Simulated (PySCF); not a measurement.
Where the electron goes

(Me)2Hf(OSiH2)2O, C2H10HfO3Si2 (singlet state).
Geometry (PBE0-D3(BJ)/def2-SVP, Å), atoms numbered from 1 in this order:
```
atom  x, y, z in Å
Hf1   -0.1593    0.7395    0.0083
C2    -0.3646    2.0024   -1.8116
C3    -0.4965    2.0014    1.8077
O4     1.5648   -0.1795    0.0648
Si5    1.9744   -1.7942    0.0605
O6     0.5670   -2.6781    0.0170
Si7   -1.0784   -2.4441   -0.0375
O8    -1.3598   -0.8019   -0.0285
H9    -1.4143    2.3042   -1.9850
H10    0.2217    2.9346   -1.6976
H11   -0.0121    1.5136   -2.7371
H12    0.3323    2.7193    1.9547
H13   -0.5999    1.4333    2.7489
H14   -1.4200    2.6005    1.6898
H15    2.7797   -2.1038   -1.1508
H16    2.7169   -2.1272    1.3049
H17   -1.6966   -3.0670    1.1626
H18   -1.6116   -3.0359   -1.2932
```

Level of theory: TDDFT PBE0/def2-SVPD, vertical, gas phase, core orbitals frozen in the response, def2 core potentials past Kr (PySCF). Spin–orbit coupling is left out.

Frontier orbitals with the atoms that hold most of them (Löwdin shares over 4%, at most four atoms; ? is withheld):

```json
{"orbital": "LUMO+2", "ε (eV)": "-0.22", "atoms": "Hf1 46%, C2 7%, C3 7%, O4 5%"}
{"orbital": "LUMO+1", "ε (eV)": "-0.39", "atoms": "Hf1 66%, O8 7%, O4 7%, C2 5%"}
{"orbital": "LUMO", "ε (eV)": "-0.57", "atoms": "?"}
{"orbital": "HOMO", "ε (eV)": "?", "atoms": "?"}
{"orbital": "HOMO-1", "ε (eV)": "-8.12", "atoms": "C3 26%, C2 26%, Hf1 21%, H13 4%"}
{"orbital": "HOMO-2", "ε (eV)": "-8.51", "atoms": "O6 23%, Si5 14%, Si7 13%, H15 10%"}
{"orbital": "HOMO-3", "ε (eV)": "-9.06", "atoms": "O8 18%, O4 18%, Si7 12%, Si5 12%"}
```

Q: Which atoms hold the HOMO, and with what shares?

A: C2 (bonded to Hf and 3 H) 26%; C3 (bonded to Hf and 3 H) 26%; Hf1 (bonded to 2 C and 2 O) 23%. By element: carbon 52%, hafnium 23%.

Q: Which atoms hold the LUMO, and with what shares?

A: Hf1 (bonded to 2 C and 2 O) 54%; C3 (bonded to Hf and 3 H) 7%; C2 (bonded to Hf and 3 H) 7%; O4 (bonded to Hf and Si) 5%. By element: hafnium 54%, carbon 14%, oxygen 5% or more.

Q: What is the HOMO energy, and the HOMO–LUMO gap?

A: ε(HOMO) = -7.48 eV; the gap is 6.91 eV (0.2539 hartree).

Q: The HOMO–LUMO gap is 6.91 eV. Where does the response calculation put the lowest singlet, and from which orbitals?

A: S1 is at 5.23 eV (f = 0.0019), 1.67 eV below the gap, made of HOMO→LUMO (88%). Without the coupling terms of the response equations the lowest excitation would equal the gap.

Q: One configuration dominates each of S1 and S2. Which, and how do the shares of the two leading atoms of either orbital change from the occupied to the empty one?

A: 
- S1 (5.23 eV, f 0.0019), HOMO→LUMO (88%): C2 26% → 7%, C3 26% → 7%, Hf1 23% → 54%; the Löwdin share of hafnium is 23% in HOMO and 54% in LUMO
- S2 (5.45 eV, f 0.0024), HOMO→LUMO+1 (98%): C2 26% → 5%, C3 26% → at most 6%, Hf1 23% → 66%, O8 at most 4% → 7%; the Löwdin share of hafnium is 23% in HOMO and 66% in LUMO+1

Löwdin shares depend on the basis, the more so with diffuse functions.

Cost: the TDDFT PBE0/def2-SVPD run behind this (18 atoms in its input) took 4.2 min on one thread of Intel Xeon at 2.5 GHz, with a peak memory of 1.4 GiB. The host was shared, so the time is rough.
